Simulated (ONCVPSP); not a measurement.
# Pseudopotential generation for molybdenum (Mo): ONCV, LDA (Perdew-Wang 92), scalar-relativistic.

The input file (ONCVPSP 4.0.1):

```
# ATOM AND REFERENCE CONFIGURATION
# atsym  z   nc   nv     iexc    psfile
  Mo 42.00    6    5  -001012      upf
#
#   n    l    f
    1    0    2.00
    2    0    2.00
    2    1    6.00
    3    0    2.00
    3    1    6.00
    3    2   10.00
    4    0    2.00
    4    1    6.00
    4    2    5.00
    5    0    0.50
    5    1    0.50
#
# PSEUDOPOTENTIAL AND OPTIMIZATION
# lmax
    3
#
#   l,   rc,      ep,       ncon, nbas, qcut
    0    2.10    0.00    3    6    5.20
    1    2.00    0.00    3    8    7.00
    2    2.60    0.00    4    8    6.30
    3    2.05    0.27    4    7    5.70
#
# LOCAL POTENTIAL
# lloc, lpopt,  rc(5),   dvloc0
    4    5    1.25    0.00
#
# VANDERBILT-KLEINMAN-BYLANDER PROJECTORs
# l, nproj, debl
    0    2    3.30
    1    2    2.20
    2    2    1.40
    3    1    3.30
#
# MODEL CORE CHARGE
# icmod, fcfact, rcfact
    3    4.75    1.25
#
# LOG DERIVATIVE ANALYSIS
# epsh1, epsh2, depsh
   -4.00    5.00    0.02
#
# OUTPUT GRID
# rlmax, drl
    6.00    0.01
#
# TEST CONFIGURATIONS
# ncnf
    4
# nvcnf
#   n    l    f
    5
    4    0    2.00
    4    1    6.00
    4    2    5.00
    5    0    1.00
    5    1    0.00
#
    5
    4    0    2.00
    4    1    6.00
    4    2    5.00
    5    0    0.00
    5    1    0.00
#
    5
    4    0    2.00
    4    1    6.00
    4    2    4.00
    5    0    0.00
    5    1    0.00
#
    5
    4    0    2.00
    4    1    6.00
    4    2    3.00
    5    0    0.00
    5    1    0.00
#
```

Command:

```bash
oncvpsp.x < Mo.dat > Mo.out
```

Output (shortened: citation, most of the input echo, consistency checks and plot data are left out):

```
ONCVPSP  (Optimized Norm-Conservinng Vanderbilt PSeudopotential)
scalar-relativistic version 4.0.1

#   n    l    f        energy (Ha)
    1    0    2.00    -7.2748504E+02
    2    0    2.00    -1.0279259E+02
    2    1    6.00    -9.1966839E+01
    3    0    2.00    -1.7496466E+01
    3    1    6.00    -1.3949098E+01
    3    2   10.00    -8.1578717E+00
    4    0    2.00    -2.3933155E+00
    4    1    6.00    -1.4440854E+00
    4    2    5.00    -1.6874240E-01
    5    0    0.50    -1.7657445E-01
    5    1    0.50    -5.7564494E-02

Reference configufation results
  iterations    28
  all-electron total energy (Ha)   -4.04436060D+03

Begin loop to  construct optimized pseudo wave functions
and semi-local pseudopoentials for all angular momenta

Calculating optimized projector #   1

 for l=   0

    Fraction of norm inside rc  0.983590
    Optimizing pswf for qcut=   5.21 a_B^-1,  ecut=  13.57 Ha
    Residual kinetic energy error=  2.82D-06 Ha

    Energy error per electron        Cutoff
         Ha          eV             Ha
         0.01000     0.27211        4.62
         0.00100     0.02721        6.08
         0.00010     0.00272        7.41
         0.00001     0.00027       11.44

Calculating optimized projector #   2

 for l=   0

    Fraction of norm inside rc  0.106625
    Optimizing pswf for qcut=   5.21 a_B^-1,  ecut=  13.57 Ha
    Residual kinetic energy error=  1.15D-05 Ha

    Energy error per electron        Cutoff
         Ha          eV             Ha
         0.01000     0.27211        3.55
         0.00100     0.02721        5.29
         0.00010     0.00272       10.61
         0.00001     0.00027       14.51

Calculating optimized projector #   1

 for l=   1

    Fraction of norm inside rc  0.937855
    Optimizing pswf for qcut=   7.01 a_B^-1,  ecut=  24.55 Ha
    Residual kinetic energy error=  9.82D-09 Ha

    Energy error per electron        Cutoff
         Ha          eV             Ha
         0.01000     0.27211        9.96
         0.00100     0.02721       13.01
         0.00010     0.00272       15.69
         0.00001     0.00027       18.08

Calculating optimized projector #   2

 for l=   1

    Fraction of norm inside rc  0.025930
    Optimizing pswf for qcut=   7.01 a_B^-1,  ecut=  24.55 Ha
    Residual kinetic energy error=  1.26D-08 Ha

    Energy error per electron        Cutoff
         Ha          eV             Ha
         0.01000     0.27211        6.03
         0.00100     0.02721        9.37
         0.00010     0.00272       12.29
         0.00001     0.00027       14.64

   Wellstate for l =  2  n =  6
     eigenvalue =   1.2313
     asymptotic potential =   1.7313
     half-point radius =  5.0722

Calculating optimized projector #   1

 for l=   2

    Fraction of norm inside rc  0.791221
    Optimizing pswf for qcut=   6.30 a_B^-1,  ecut=  19.84 Ha
    Residual kinetic energy error=  1.51D-07 Ha

    Energy error per electron        Cutoff
         Ha          eV             Ha
         0.01000     0.27211       10.40
         0.00100     0.02721       13.16
         0.00010     0.00272       15.42
         0.00001     0.00027       17.13

Calculating optimized projector #   2

 for l=   2

    Fraction of norm inside rc  0.203563
    Optimizing pswf for qcut=   6.30 a_B^-1,  ecut=  19.84 Ha
    Residual kinetic energy error=  2.07D-06 Ha

    Energy error per electron        Cutoff
         Ha          eV             Ha
         0.01000     0.27211       11.16
         0.00100     0.02721       14.28
         0.00010     0.00272       16.61
         0.00001     0.00027       18.97

   Wellstate for l =  3  n =  4
     eigenvalue =   0.2700
     asymptotic potential =   0.7700
     half-point radius =  9.1203

Calculating optimized projector #   1

 for l=   3

    Fraction of norm inside rc  0.008082
    Optimizing pswf for qcut=   5.70 a_B^-1,  ecut=  16.25 Ha
    Residual kinetic energy error=  1.05D-05 Ha

    Energy error per electron        Cutoff
         Ha          eV             Ha
         0.01000     0.27211        1.74
         0.00100     0.02721        7.01
         0.00010     0.00272       12.25
         0.00001     0.00027       16.77

Construct Vanderbilt / Kleinmman-Bylander projectors

B matrix Hermiticity error, ll=   0
   1   2    1.9262E-04

  Orthonormal projector coefficients  7.6058E+00  1.2182E+00

B matrix Hermiticity error, ll=   1
   1   2    6.9774E-05

  Orthonormal projector coefficients  5.0462E+00  6.7986E-01

B matrix Hermiticity error, ll=   2
   1   2   -8.6488E-05

  Orthonormal projector coefficients  4.4355E+00 -6.3741E-01

Model core correction analysis
  based on d2Exc/dn_idn_j

d2excae - all-electron derivatives

   -3.094139D-02   -2.785904D-02   -1.484918D-02   -2.112705D-03
   -8.683543D-04
   -2.785920D-02   -2.640593D-02   -1.625853D-02   -2.874889D-03
   -1.042031D-03
   -1.484939D-02   -1.625862D-02   -1.730192D-02   -1.133249D-02
   -5.962977D-03
   -2.112703D-03   -2.874730D-03   -1.132859D-02   -2.549408D-02
   -2.109141D-02
   -8.683760D-04   -1.042019D-03   -5.957567D-03   -2.106538D-02
   -2.951759D-02

d2excps - pseudofunction derivatives with no core correction

   -4.780979D-02   -3.403892D-02   -1.427562D-02   -3.577300D-03
   -1.218538D-03
   -3.404035D-02   -3.147283D-02   -1.735093D-02   -3.295387D-03
   -1.259187D-03
   -1.427590D-02   -1.735107D-02   -1.873644D-02   -1.132912D-02
   -5.984446D-03
   -3.577858D-03   -3.295259D-03   -1.132523D-02   -2.560614D-02
   -2.111257D-02
   -1.218648D-03   -1.259192D-03   -5.979037D-03   -2.108653D-02
   -2.952692D-02

rms 2nd derivative error    3.983547E-03

rmatch, rhocmatch    0.7575   11.2640

Teter function model core charge with specified parameters

d2excps - pseudofunction derivatives with core correction

   -3.268210D-02   -2.771244D-02   -1.327072D-02   -2.376729D-03
   -9.370583D-04
   -2.771245D-02   -2.784096D-02   -1.662235D-02   -2.845101D-03
   -1.106190D-03
   -1.327076D-02   -1.662241D-02   -1.854826D-02   -1.126788D-02
   -5.956207D-03
   -2.376724D-03   -2.844939D-03   -1.126399D-02   -2.550776D-02
   -2.109191D-02
   -9.370772D-04   -1.106180D-03   -5.950798D-03   -2.106588D-02
   -2.952032D-02

rms 2nd derivative error    6.957468E-04

Pseudoatom total energy  -68.569131

Diagnostic tests using Vanderbilt-Kleinman-Bylander pseudopotentials
  1 or more projectors used as specified by nproj input data

   l    rcore       rmatch      e in        delta e   norm test  slope test

   0   2.1068895   2.1708593  -2.3933155   0.0000042   1.0001628   1.0001468
   0   2.1068895   2.1708593  -0.1765745   0.0000051   1.0000393   0.9999889

   1   2.0084357   2.0694161  -1.4440854   0.0000004   1.0001177   1.0001182
   1   2.0084357   2.0694161  -0.0575645   0.0000015   1.0000383   1.0000266

   2   2.6131785   2.6925202  -0.1687424  -0.0000006   1.0000454   1.0000489
   2   2.6131785   2.6925202   1.2312576   0.0000124   1.0000812   1.0000812

   3   2.0570737   2.1195309   0.2700000   0.0000100   1.0000024   1.0000024

 Testing for bound ghosts
   n   l    E NL Schr. Eq   E Basis Diag.   E Cutoff

   1   0       -2.393311       -2.393310     29.20
   2   0       -0.176569       -0.156103     29.20

   2   1       -1.444085       -1.444084     75.46
   3   1       -0.057563        0.024079     75.46

   3   2       -0.168743       -0.168357     50.51

 Testing for highly-localized positive-energy ghosts
       l    <radius>/rc     E Basis Diag.   E Cutoff

       0        0.862410        3.357213     29.20  WARNING - GHOST(+)

Test configuration 0

   n   l     f        eae           eps        diff
   1   0  2.0000 -727.48504269
   2   0  2.0000 -102.79258505
   2   1  6.0000  -91.96683918
   3   0  2.0000  -17.49646593
   3   1  6.0000  -13.94909775
   3   2 10.0000   -8.15787170
   4   0  2.0000   -2.39331554   -2.39331137    4.17D-06
   4   1  6.0000   -1.44408539   -1.44408503    3.65D-07
   4   2  5.0000   -0.16874240   -0.16874295   -5.52D-07
   5   0  0.5000   -0.17657445   -0.17656936    5.10D-06
   5   1  0.5000   -0.05756449   -0.05756295    1.54D-06

    Total energies and differences
      AE_ref= -4.04436060D+03  AE_tst= -4.04436060D+03  dif=  0.00D+00
      PS_ref= -6.85691306D+01  PS_tst= -6.85691306D+01  dif=  9.81D-13
      PSP excitation error= -9.81D-13

Test configuration 1

   n   l     f        eae           eps        diff
   1   0  2.0000 -727.45945105
   2   0  2.0000 -102.76783304
   2   1  6.0000  -91.94205732
   3   0  2.0000  -17.47134622
   3   1  6.0000  -13.92398728
   3   2 10.0000   -8.13283902
   4   0  2.0000   -2.36756320   -2.36673459    8.29D-04
   4   1  6.0000   -1.41815083   -1.41785570    2.95D-04
   4   2  5.0000   -0.14452442   -0.14451762    6.79D-06
   5   0  1.0000   -0.15883059   -0.15881303    1.76D-05

    Total energies and differences
      AE_ref= -4.04436060D+03  AE_tst= -4.04441928D+03  dif= -5.87D-02
      PS_ref= -6.85691306D+01  PS_tst= -6.86278127D+01  dif= -5.87D-02
      PSP excitation error=  5.84D-07

Test configuration 2

   n   l     f        eae           eps        diff
   1   0  2.0000 -727.71109662
   2   0  2.0000 -103.01559804
   2   1  6.0000  -92.19009425
   3   0  2.0000  -17.72022249
   3   1  6.0000  -14.17284827
   3   2 10.0000   -8.38138147
   4   0  2.0000   -2.61900844   -2.62072593   -1.72D-03
   4   1  6.0000   -1.67066801   -1.67139739   -7.29D-04
   4   2  5.0000   -0.39170803   -0.39186446   -1.56D-04

    Total energies and differences
      AE_ref= -4.04436060D+03  AE_tst= -4.04415550D+03  dif=  2.05D-01
      PS_ref= -6.85691306D+01  PS_tst= -6.83640025D+01  dif=  2.05D-01
      PSP excitation error= -2.58D-05

Test configuration 3

   n   l     f        eae           eps        diff
   1   0  2.0000 -728.14659595
   2   0  2.0000 -103.45544165
   2   1  6.0000  -92.62956631
   3   0  2.0000  -18.15775274
   3   1  6.0000  -14.61036340
   3   2 10.0000   -8.81934095
   4   0  2.0000   -3.04557726   -3.04534132    2.36D-04
   4   1  6.0000   -2.09099591   -2.09048833    5.08D-04
   4   2  4.0000   -0.77384538   -0.77295883    8.87D-04

    Total energies and differences
      AE_ref= -4.04436060D+03  AE_tst= -4.04357849D+03  dif=  7.82D-01
      PS_ref= -6.85691306D+01  PS_tst= -6.77871912D+01  dif=  7.82D-01
      PSP excitation error=  1.71D-04

Test configuration 4

psatom: WARNING lschvkbb convergence error n,l,iter=   3   1   3
ea(ii),et,emin,emax -5.756295E-02 -6.331925E-02 -6.331925E-02 -6.331925E-02
run_config: WARNING for fully non-local PS atom, stg. 1
 WARNING no output for configuration 5
```

The run took about 4.3 s on one core of a shared server CPU.
